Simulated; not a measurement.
System: C₄H₈Se₂ (charge 0, singlet). SMILES: [Se]1CCC[Se]C1
Geometry: optimised at B3LYP-D3(BJ)/def2-TZVP.

Quantity: vertical ionisation energy (to the doublet state of charge +1; each state is the SCF solution reached for its spin; for the doublet the Hartree-Fock reference is unstable and T1 is 0.016), in eV. Frozen core in correlated methods unless marked; unrestricted references for open shells; no spin-orbit coupling. The frozen core is the preceding noble-gas configuration, with the filled d and f shells of earlier blocks. Non-relativistic. 

```
level                 program  vertical ionisation energy (eV)
--------------------  -------  -------------------------------
HF/aug-cc-pVQZ        unnamed                             7.17
RI-HF/aug-cc-pVTZ     unnamed                             7.17
SVWN5/def2-TZVPD      unnamed                             7.74
PBE/def2-TZVPD        unnamed                             7.54
r2SCAN/def2-TZVPD     unnamed                              ___
B3LYP/def2-TZVPD      unnamed                             7.78
PBE0/def2-TZVPD       unnamed                             7.80
BHLYP/def2-TZVPD      unnamed                             7.91
CAM-B3LYP/def2-TZVPD  unnamed                             8.02
wB97M-V/def2-TZVPD    unnamed                             8.08
wB97X-V/def2-TZVPD    unnamed                             8.13
B2PLYP/def2-TZVPD     unnamed                              ___
RI-MP2/aug-cc-pVTZ    unnamed                             8.26
RI-MP2/aug-cc-pVQZ    unnamed                              ___
CCSD/aug-cc-pVDZ      unnamed                             7.91
CCSD/aug-cc-pVTZ      unnamed                              ___
CCSD(T)/aug-cc-pVDZ   unnamed                              ___
CCSD(T)/aug-cc-pVTZ   unnamed                             8.02
```

Q: Complete the blanks.

A: 
- r2SCAN/def2-TZVPD, vertical ionisation energy (eV): 7.67
- B2PLYP/def2-TZVPD, vertical ionisation energy (eV): 7.83
- RI-MP2/aug-cc-pVQZ, vertical ionisation energy (eV): 8.32
- CCSD/aug-cc-pVTZ, vertical ionisation energy (eV): 8.06
- CCSD(T)/aug-cc-pVDZ, vertical ionisation energy (eV): 7.86
